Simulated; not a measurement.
Results of a calculation; reference values are marked as such.
Minus the highest occupied eigenvalue as an estimate of the ionisation energy, Pd40+ to Pd45+. The LB94 potential has the -1/r tail that LDA and GGA lack but no energy functional. Level of theory: Dirac Kohn-Sham, LB94 model potential, spin-unpolarised, spherical densities, finite nucleus; open shells fill j = l - 1/2 first; Fermi nuclear charge, rms radius 4.5318 fm (a radial shooting solver on a logarithmic mesh with Libxc functionals).

\begin{tabular}{lrrrrrr}
species & configuration & HOMO & -e(HOMO) (eV) & <r> (bohr) & IE, NIST (eV) & kind \\ \hline
Pd40+ & [He] 2s2 2p2 & 2p1/2 & 6232.0 & 0.110 & 6242 & semi-emp. \\
Pd41+ & [He] 2s2 2p1 & 2p1/2 & 6443.6 & 0.109 & 6469 & semi-emp. \\
Pd42+ & [He] 2s2 & 2s1/2 & 6753.1 & 0.129 & 6759 & semi-emp. \\
Pd43+ & [He] 2s1 & 2s1/2 & 6929.9 & 0.129 & 6943.1 & theory \\
Pd44+ & [He] & 1s1/2 & 28732 & 0.0316 & 28776.0 & theory \\
Pd45+ & 1s1 & 1s1/2 & 29444 & 0.0314 & 29622.7 & theory \\
\end{tabular}

Reference values: NIST Atomic Spectra Database (exp. = measured, semi-emp. = semi-empirical, theory = theoretical value adopted there). Spin polarisation and multiplet splitting are left out.

Beside tabulated values, note that spin-unpolarised runs miss the spin-polarisation part of the exchange energy of open shells.

Cost: 6 timed runs behind this needed 0.01 to 0.03 s of wall time each (median 0.02 s), on one thread (processor not recorded).
